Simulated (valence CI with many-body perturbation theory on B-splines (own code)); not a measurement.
E1 transitions of Md LXXXVII

Level of theory: configuration interaction combined with many-body perturbation theory (CI+MBPT): five valence electrons over a frozen Dirac-Fock core [Ne], a basis of 11 s, 11 p, 10 d, 8 f, 5 g, 2 h functions for each j, with the one-electron correlation potential Σ1, the two-electron term Σ2, the three-electron term Σ3, Breit, model QED; selected CI, second order for the rest, scaled by the run's own slope (own B-spline code, finite nucleus).

No measured spectrum was set against this ion. As an estimate, large intervals hold to a few tenths of a per cent, small ones and those within an open d or f shell to about a per cent. Among the levels kept, up to 3500 cm⁻¹ of a level comes from second order outside the variational space, and about a tenth of that is noise between levels of different J, which matters for small intervals.

Lines 101 to 150 of 596 in falling wavelength, among levels below 36871 × 10³ cm⁻¹, chosen from the strongest by gf and those to the six lowest levels. Wavelengths and rates use the calculated energies. Electric multipoles are in the length gauge, E1 and E2 with the static RPA response of the core. Weak lines are less certain than strong ones. Lines between different terms over intervals too small for the method are left out, as are lines whose strength nearly cancels. Where a level lies close to another of its J and parity, the split of strength between their lines is uncertain. The highest levels of a list are the least certain.

Levels are named by their leading jj configuration (3d3/2^4 stands for four electrons in 3d with j = 3/2), which in mixed levels can hold well under half, so a name can repeat and another be missing. Letters in brackets count levels of one name in rising energy.

```csv
λ vac (nm),Upper,Lower,A (s⁻¹),S (a.u.)
1.789,(3s^2 3p3/2 3d3/2 3d5/2) J=3/2 [a],(3s^2 3p3/2^2 3d3/2) J=3/2 [a],4.18e+11,4.72e-03
1.785,(3s 3p1/2^2 3d3/2 3d5/2) J=7/2 [a],(3s 3p1/2^2 3p3/2 3d3/2) J=7/2,1.61e+11,3.62e-03
1.785,(3s^2 3p1/2 3d3/2 3d5/2) J=5/2 [c],(3s^2 3p1/2 3p3/2 3d3/2) J=3/2 [c],1.51e+12,2.55e-02
1.782,(3s 3p1/2^2 3d5/2^2) J=3/2,(3s 3p1/2^2 3p3/2 3d5/2) J=3/2 [b],4.58e+11,5.12e-03
1.782,(3s 3p1/2^2 3d3/2 3d5/2) J=3/2 [b],(3s 3p1/2^2 3p3/2 3d3/2) J=1/2 [b],4.21e+11,4.70e-03
1.782,(3s 3p1/2 3p3/2^2 3d5/2) J=3/2 [c],(3s 3p1/2 3p3/2^3) J=3/2 [b],3.07e+11,3.43e-03
1.781,(3s^2 3p3/2 3d3/2 3d5/2) J=1/2 [a],(3s^2 3p3/2^2 3d3/2) J=1/2,6.82e+11,3.81e-03
1.781,(3s 3p1/2 3p3/2^2 3d5/2) J=3/2 [b],(3s 3p1/2 3p3/2^3) J=5/2,8.00e+11,8.93e-03
1.780,(3s 3p1/2^2 3d5/2^2) J=7/2,(3s^2 3p1/2 3d3/2 3d5/2) J=5/2 [a],8.03e+11,1.79e-02
1.777,(3s 3p1/2^2 3d5/2^2) J=9/2,(3s 3p1/2^2 3p3/2 3d5/2) J=7/2 [a],1.56e+12,4.31e-02
1.773,(3s 3p1/2^2 3d5/2^2) J=3/2,(3s 3p1/2^2 3p3/2 3d5/2) J=1/2,6.82e+11,7.51e-03
1.772,(3s^2 3p1/2 3p3/2 3d5/2) J=3/2 [a],(3s^2 3p1/2 3p3/2^2) J=3/2,1.01e+12,1.11e-02
1.771,(3s^2 3p1/2 3d5/2^2) J=5/2,(3s^2 3p1/2 3p3/2 3d5/2) J=7/2 [b],4.53e+11,7.46e-03
1.771,(3s^2 3p3/2 3d3/2 3d5/2) J=5/2 [a],(3s^2 3p3/2^2 3d3/2) J=5/2,2.56e+11,4.21e-03
1.769,(3s 3p1/2 3p3/2^2 3d5/2) J=3/2 [c],(3s 3p1/2 3p3/2^3) J=1/2,4.58e+11,5.01e-03
1.769,(3s^2 3p3/2 3d3/2 3d5/2) J=5/2 [b],(3s^2 3p3/2^2 3d3/2) J=5/2,5.49e+11,9.00e-03
1.767,(3s^2 3p3/2 3d3/2 3d5/2) J=5/2 [c],(3s^2 3p3/2^2 3d3/2) J=3/2 [b],2.06e+11,3.36e-03
1.764,(3s 3p1/2^2 3d3/2 3d5/2) J=5/2 [b],(3s 3p1/2^2 3p3/2 3d3/2) J=3/2 [b],7.21e+11,1.17e-02
1.759,(3s 3p1/2^2 3d3/2 3d5/2) J=1/2,(3s 3p1/2^2 3p3/2 3d3/2) J=1/2 [b],1.03e+12,5.56e-03
1.759,(3s^2 3p1/2 3p3/2 3d5/2) J=5/2 [a],(3s^2 3p1/2 3p3/2^2) J=3/2,3.71e+11,5.98e-03
1.759,(3s 3p1/2 3p3/2^2 3d5/2) J=1/2 [c],(3s 3p1/2 3p3/2^3) J=3/2 [b],9.29e+11,4.99e-03
1.759,(3s^2 3p3/2 3d3/2 3d5/2) J=3/2 [b],(3s^2 3p3/2^2 3d3/2) J=3/2 [b],1.20e+12,1.29e-02
1.758,(3s^2 3p3/2 3d3/2 3d5/2) J=7/2 [b],(3s^2 3p3/2^2 3d3/2) J=7/2,1.14e+12,2.45e-02
1.758,(3s 3p1/2^2 3p3/2 3d5/2) J=5/2,(3s 3p1/2^2 3p3/2^2) J=5/2,1.07e+12,1.73e-02
1.757,(3s 3p1/2 3p3/2^2 3d5/2) J=5/2 [a],(3s 3p1/2 3p3/2^3) J=3/2 [a],3.42e+11,5.50e-03
1.756,(3s^2 3p1/2^2 3d5/2) J=5/2,(3s^2 3p1/2^2 3p3/2) J=3/2,1.56e+12,2.51e-02
1.756,(3s^2 3p3/2 3d3/2 3d5/2) J=3/2 [a],(3s^2 3p3/2^2 3d3/2) J=5/2,3.11e+11,3.33e-03
1.756,(3s^2 3p1/2 3d3/2 3d5/2) J=5/2 [a],(3s^2 3p1/2 3p3/2 3d3/2) J=5/2 [a],3.58e+11,5.74e-03
1.752,(3s^2 3p1/2 3p3/2 3d5/2) J=3/2 [b],(3s^2 3p1/2 3p3/2^2) J=1/2,1.54e+12,1.64e-02
1.752,(3s 3p1/2^2 3d3/2 3d5/2) J=7/2 [b],(3s^2 3p1/2 3d3/2^2) J=5/2,6.12e+11,1.30e-02
1.752,(3s^2 3p1/2 3d3/2 3d5/2) J=3/2 [b],(3s^2 3p1/2 3p3/2 3d3/2) J=3/2 [c],3.83e+11,4.07e-03
1.752,(3s 3p1/2^2 3p3/2 3d5/2) J=3/2 [b],(3s^2 3p1/2 3p3/2 3d3/2) J=1/2 [a],4.11e+11,4.36e-03
1.750,(3s^2 3p1/2 3d3/2 3d5/2) J=5/2 [b],(3s^2 3p1/2 3p3/2 3d3/2) J=3/2 [b],1.30e+12,2.06e-02
1.749,(3s^2 3p1/2 3d5/2^2) J=7/2,(3s^2 3p1/2 3p3/2 3d5/2) J=5/2 [a],1.55e+11,3.28e-03
1.749,(3s^2 3p1/2 3d3/2 3d5/2) J=7/2 [a],(3s^2 3p1/2 3p3/2 3d3/2) J=5/2 [a],1.29e+12,2.73e-02
1.746,(3s 3p1/2 3p3/2^2 3d5/2) J=1/2 [c],(3s 3p1/2 3p3/2^3) J=1/2,1.10e+12,5.76e-03
1.745,(3s^2 3p1/2 3d3/2 3d5/2) J=9/2,(3s^2 3p1/2 3p3/2 3d3/2) J=7/2,1.62e+12,4.24e-02
1.744,(3s 3p1/2^2 3d5/2^2) J=7/2,(3s 3p1/2^2 3p3/2 3d5/2) J=7/2 [b],6.93e+11,1.45e-02
1.743,(3s^2 3p1/2 3p3/2 3d5/2) J=1/2,(3s^2 3p1/2 3p3/2^2) J=1/2,1.95e+12,1.02e-02
1.742,(3s 3p1/2^2 3d3/2 3d5/2) J=7/2 [a],(3s 3p1/2^2 3p3/2 3d3/2) J=5/2 [a],1.24e+12,2.60e-02
1.742,(3s^2 3p1/2 3p3/2 3d5/2) J=5/2 [b],(3s^2 3p1/2 3p3/2^2) J=5/2,5.61e+11,8.77e-03
1.740,(3s^2 3p1/2 3d3/2 3d5/2) J=3/2 [a],(3s^2 3p1/2 3p3/2 3d3/2) J=3/2 [b],8.50e+11,8.84e-03
1.740,(3s 3p1/2^2 3p3/2 3d5/2) J=1/2,(3s 3p1/2^2 3p3/2^2) J=1/2,1.45e+12,7.51e-03
1.738,(3s^2 3p3/2 3d3/2 3d5/2) J=3/2 [c],(3s^2 3p3/2^2 3d3/2) J=3/2 [b],6.49e+11,6.73e-03
1.738,(3s 3p1/2^2 3d5/2^2) J=5/2,(3s 3p1/2^2 3p3/2 3d5/2) J=3/2 [a],3.37e+11,5.25e-03
1.736,(3s 3p1/2^2 3d3/2 3d5/2) J=5/2 [a],(3s 3p1/2^2 3p3/2 3d3/2) J=3/2 [a],1.26e+12,1.95e-02
1.734,(3s^2 3p1/2 3d3/2 3d5/2) J=3/2 [b],(3s^2 3p1/2 3p3/2 3d3/2) J=1/2 [b],1.20e+12,1.23e-02
1.734,(3s^2 3p1/2 3d3/2 3d5/2) J=3/2 [a],(3s^2 3p1/2 3p3/2 3d3/2) J=1/2 [a],4.92e+11,5.07e-03
1.734,(3s 3p1/2^2 3p3/2 3d5/2) J=7/2 [a],(3s 3p1/2^2 3p3/2^2) J=5/2,1.65e+12,3.40e-02
1.733,(3s^2 3p3/2 3d3/2 3d5/2) J=1/2 [b],(3s^2 3p3/2^2 3d3/2) J=3/2 [b],1.58e+12,8.14e-03
```

The calculation behind this took 2.5 min of wall time on one thread of Arm Neoverse V1. The host was shared with other jobs, which can slow a run.
